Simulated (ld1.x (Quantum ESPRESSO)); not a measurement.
**polonium: one change to a PAW potential, before and after**

```json
{"Element": "Po", "Generator": "ld1.x (Quantum ESPRESSO) 7.5", "Type": "PAW", "Functional": "Wu–Cohen", "Relativity": "scalar-relativistic", "Frozen core": "[Xe] 4f14", "Valence charge": "16", "Reference configuration": "5d10 6s2 6p4", "Partial waves": "6s (bound): rcut 1.85, rcutus 2.05 bohr; 6s channel at 4.1 Ry: rcut 1.85, rcutus 2.05 bohr; 6p (bound): rcut 2.25, rcutus 2.55 bohr; 6p channel at 0.25 Ry: rcut 2.25, rcutus 2.55 bohr; 5d (bound): rcut 1.90, rcutus 2.05 bohr; 5d channel at -1.75 Ry: rcut 1.90, rcutus 2.05 bohr", "Local potential": "all-electron potential smoothed inside 1.55 bohr (lloc = -2)", "Core correction": "Bessel-smoothed model core inside 1.25 bohr", "Augmentation charge": "BESSEL, radius 1.85 bohr"}
```

All-electron outer shells of the reference configuration (Wu–Cohen, scalar-relativistic, ld1.x):

```csv
shell,level (eV),outermost node (bohr),outermost maximum (bohr)
5s,-171.91,0.43,0.76
5p,-106.13,0.47,0.83
5d,-33.17,0.50,0.99
6s,-16.97,0.96,1.79
6p,-5.65,1.11,2.30
```

Change: local potential all-electron potential smoothed inside 1.04 bohr (lloc = -2).

Cutoffs: the cutoffs (Ry, on a coarse ladder) from which the occupation-weighted sum of valence levels, in a spherical-Bessel basis at the reference potential, stays within 10 and 1 mRy of its value at 400 Ry; they do not see the model core or the augmentation charge, which bear on the density cutoff. Errors are all-electron minus pseudo energies relative to the spin-unpolarised reference configuration.

Question: What does the change do?

Answer: A bound ghost appears in p, s, which as a rule spoils a file; of the 7 tests that both files solve, the error grows in 6 and shrinks in 0 by more than 15 % and 0.3 meV (median size 11.7 → 56.3 meV); the range in which the d phases agree narrows (upper end 4.7 → -1.0). A state that the projectors do not describe sees the local part alone, so a deeper or shallower local part can create or remove a ghost. That the errors move this way runs against the usual rule that smaller radii transfer better.

```tsv
quantity	base	changed
cutoffs, loose and tight	30 Ry, 45 Ry	not determined
bound ghosts	none	s, p (d not tested, overlap not positive)
error for 5d10 6s2 6p3, meV [ΔE 9.25 eV]	-4.2	+5.1
error for 5d10 6s2 6p2, meV [ΔE 26.32 eV]	-12	+56
error for 5d10 6s2 6p1, meV [ΔE 51.91 eV]	-23	+224
error for 5d10 6s1 6p5, meV [ΔE 11.49 eV]	-1.3	+30
error for 5d9 6s2 6p5, meV [ΔE 29.28 eV]	+55	-147
error for 5d10 6s2 6p4.3, meV [ΔE -1.39 eV]	+0.8	+1.0
error for 5d10 6s2 6p0, meV [ΔE 86.56 eV]	-42	+620
s: phases at 2.75 bohr within 0.05 rad from the reference energy up to (Ry; the scan ends near 5)	to the end of the scan	to the end of the scan
p: phases at 2.75 bohr within 0.05 rad from the reference energy up to (Ry; the scan ends near 5)	3.2	4.0
d: phases at 2.75 bohr within 0.05 rad from the reference energy up to (Ry; the scan ends near 5)	4.7	-1.0
lowest overlap eigenvalue by channel	s 0.60, p 0.47, d 0.23	s 0.16, p 0.26, d -2.39
```

Changed file: the overlap operator is not positive definite in a basis up to 400 Ry (lowest eigenvalue d -2.39), so the file is unfit for use: the generalised eigenproblem breaks down once the basis is large enough, and its test numbers describe a broken file. A true bound ghost makes a file unfit for plane-wave use even where its test errors are small: the radial tests pick states by their node count and pass the ghost by.

The phases are scanned on a grid, which can step over a narrow ghost, so a range of agreement may be shorter than given.

Timing: of two timed runs behind this, the shorter needed 1.9 s of wall time and the longer 2 s, on one thread (processor not recorded).
